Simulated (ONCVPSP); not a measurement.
cadmium (Cd): what ONCVPSP 4.0.1 does with a changed input

Command:

```bash
oncvpsp.x < Cd.dat > Cd.out
```

Input:

```
# ATOM AND REFERENCE CONFIGURATION
# atsym  z   nc   nv     iexc    psfile
  Cd 48.00    8    2        3      upf
#
#   n    l    f
    1    0    2.00
    2    0    2.00
    2    1    6.00
    3    0    2.00
    3    1    6.00
    3    2   10.00
    4    0    2.00
    4    1    6.00
    4    2   10.00
    5    0    1.75
#
# PSEUDOPOTENTIAL AND OPTIMIZATION
# lmax
    2
#
#   l,   rc,      ep,       ncon, nbas, qcut
    0    2.50    0.00    4    7    3.20
    1    2.10    0.32    3    6    3.40
    2    1.25    0.00    3    8    8.10
#
# LOCAL POTENTIAL
# lloc, lpopt,  rc(5),   dvloc0
    4    5    0.85    0.00
#
# VANDERBILT-KLEINMAN-BYLANDER PROJECTORs
# l, nproj, debl
    0    2    3.20
    1    3    1.10
    2    2    0.50
#
# MODEL CORE CHARGE
# icmod, fcfact, rcfact
    3    2.25    1.75
#
# LOG DERIVATIVE ANALYSIS
# epsh1, epsh2, depsh
   -2.00    5.00    0.02
#
# OUTPUT GRID
# rlmax, drl
    6.00    0.00
#
# TEST CONFIGURATIONS
# ncnf
    4
# nvcnf
#   n    l    f
    2
    4    2   10.00
    5    0    2.00
#
    2
    4    2   10.00
    5    0    1.00
#
    2
    4    2   10.00
    5    0    0.00
#
    3
    4    2   10.00
    5    0    0.00
    5    1    2.00
#
```

This is an input that runs to its end, with one change: drl set to zero. The unchanged file is no sound one. Note: ghosts flagged at negative energy: s at -323.8 eV, p at -208.5 eV, p at -54.9 eV (a further GHOST(-) flag falls on a real empty level of the atom); GHOST(+) flagged for s at 92.0 eV, p at 342.3 eV. A true bound ghost makes a file unfit for plane-wave use.

How does the run end?

The program refuses the input: "test_data: must have drl > 0.0".

```
ONCVPSP  (Optimized Norm-Conservinng Vanderbilt PSeudopotential)
scalar-relativistic version 4.0.1

test_data: must have drl > 0.0
ERROR: test_data found   1 ERROR; stopping
```
